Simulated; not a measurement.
Ag XLV, 3 electrons, occupied as 1s1.5 2s1 3s0.5 (fractional occupations, a model configuration).

Calculated with a radial shooting solver on a logarithmic mesh with Libxc functionals: Dirac Kohn-Sham, PBE, spin-unpolarised, spherical densities, finite nucleus; Fermi nuclear charge, rms radius 4.5454 fm.

Energy parts (eV):
| part | energy |
|---|---|
| total | -55111.379 |
| kinetic | 58760.202 |
| electron-nucleus | -114773.223 |
| Hartree | 1613.544 |
| exchange-correlation | -711.902 |

Orbitals (lengths in bohr, moments of r in powers of bohr; r(max) is where P^2 peaks; r(90%) holds 90 % of the orbital's charge):
\begin{tabular}{lrrrr}
orbital & occ. & eigenvalue (eV) & r(90%) & r(max) \\ \hline
1s1/2 & 1.5 & -29894.29 & 0.0552 & 0.02006 \\
2s1/2 & 1 & -7270.599 & 0.191 & 0.1085 \\
2p1/2 & 0 & -7192.993 & 0.168 & 0.08235 \\
2p3/2 & 0 & -6974.134 & 0.174 & 0.08620 \\
3s1/2 & 0.5 & -3150.948 & 0.415 & 0.2767 \\
4s1/2 & 0 & -1744.270 & 0.725 & 0.5279 \\
\end{tabular}

The highest occupied level is 3s1/2 at -3150.9 eV. The configuration is held as typed, so some empty levels lie below it. The electron density at the nucleus is 1.068e+05 e/bohr^3. Summed over all electrons, <r^2> = 0.06707 bohr^2, which gives a Langevin (diamagnetic) susceptibility term of -0.0531 x 10^-6 cm^3/mol. The density falls to 0.001 e/bohr^3 at r = 0.69 bohr.

The run behind this needed 0.04 s on one thread (processor not recorded).
